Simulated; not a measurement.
Results of a calculation; reference values are marked as such.
Fractional charge and spin in the 7s shell of radium: the spin-up occupation runs from 0 to 1 and the spin-down occupation from 0 to 1; the fullest corner is Ra, [Rn] 7s(up 1, down 1). Level of theory: scalar-relativistic Kohn-Sham, r2SCAN, spin-polarised, spherical densities, finite nucleus; meta-GGA in the generalised Kohn-Sham scheme; Fermi nuclear charge, rms radius of each element as measured or else 0.836 A^(1/3) + 0.57 fm (a radial shooting solver on a logarithmic mesh with Libxc functionals). Energy (eV) above the fullest corner. The planes named below are the two flat planes that join the four corners, with an edge along up + down = one added electron.

down \ up       0    0.25    0.5   0.75      1
0          14.975  12.174  9.546  7.146  5.001
0.25       12.174   9.698  7.392  5.308  3.468
0.5         9.546   7.392  5.407  3.637  2.103
0.75        7.146   5.308  3.637  2.176      -
1           5.001   3.468  2.103      -  0.000

Corners above the fullest one (they belong to Ra+ and the next ion): (up 1, down 0) 5.001 eV, (up 0, down 1) 5.001 eV, (up 0, down 0) 14.975 eV. With half an added electron in each spin the energy lies 0.406 eV from the planes (fractional-spin error, the static-correlation error of a stretched bond), and with half an added electron in spin up alone -0.442 eV (fractional-charge error). For a frontier s shell over closed shells the exact functional lies on the planes.

Time and hardware: 14 timed runs behind this needed 0.26 to 0.9 s of wall time each (median 0.28 s), on one thread (processor not recorded).
